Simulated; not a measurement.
Reactions of C3H9AlSi, SMILES `C=[CH][Al]([CH3])[SiH3]`.

Gas-phase electronic energies from the program, PBE0-D4/def2-TZVP geometries. CBS: MP2 limit from def2 TZ/QZ plus the TZ coupled-cluster correction, frozen cores. def2 core potentials past Kr. For Br, I, Mg, Sb outer-core shells are correlated without core-valence functions, which leaves a few kJ/mol of doubt a bond. Scalar relativity is left out up to krypton. One conformer a species, not always the lowest.

**Question.** Order these by ΔE at CCSD(T)/CBS, lowest first. (Best estimate.)
A. `C=[CH][Al]([CH3])[SiH3]` + `[CH3][SbH][SH]` → `[CH3][Sb]([SiH3])[SH]` + `C=[CH][AlH][CH3]`
B. `C=[CH][Al]([CH3])[SiH3]` + HBr → `C=CBr` + `[CH3][AlH][SiH3]`
C. `C=[CH][Al]([CH3])[SiH3]` + `C=C[Si](O)(O)O` → `C=C[Si](O)(O)O[SiH3]` + `C=[CH][AlH][CH3]`
D. `C=[CH][Al]([CH3])[SiH3]` + `ClCI` → `[SiH3]C(Cl)I` + `C=[CH][AlH][CH3]`
E. `C=[CH][Al]([CH3])[SiH3]` + `OCS[SiH3]` → `[SiH3]OCS[SiH3]` + `C=[CH][AlH][CH3]`
F. `C=[CH][Al]([CH3])[SiH3]` + `O[Si](F)(F)F` → `C=CO[Si](F)(F)F` + `[CH3][AlH][SiH3]`
G. `C=[CH][Al]([CH3])[SiH3]` + `C[O][Mg][OH]` → `C[O][Mg][O][SiH3]` + `C=[CH][AlH][CH3]`
H. `C=[CH][Al]([CH3])[SiH3]` + `[SiH3]SS` → `[SiH3]SS[SiH3]` + `C=[CH][AlH][CH3]`

**Answer.** G (-27.8 kcal/mol), C (-22.5 kcal/mol), E (-17.6 kcal/mol), H (-12.5 kcal/mol), A (-7.0 kcal/mol), D (+2.4 kcal/mol), B (+15.3 kcal/mol), F (+20.4 kcal/mol).

Largest T1 diagnostic: 0.013, for `[CH3][Sb]([SiH3])[SH]`.

Wall times of runs on species here (2 to 15 atoms): PBE0-D4/def2-TZVP relaxation (19 runs), 2.5 s to 3 min each on 2 to 4 threads, plus one NVIDIA H100 GPU for 2 of the runs; PBE0-D4/def2-TZVP vibrational analysis (14 runs), 3.5 s to 3.9 min each on 2 to 4 threads. They ran on various AMD EPYC, Arm Neoverse and Intel Xeon processors (where recorded). Some hosts and some GPUs were shared with other jobs. The program was a development build.
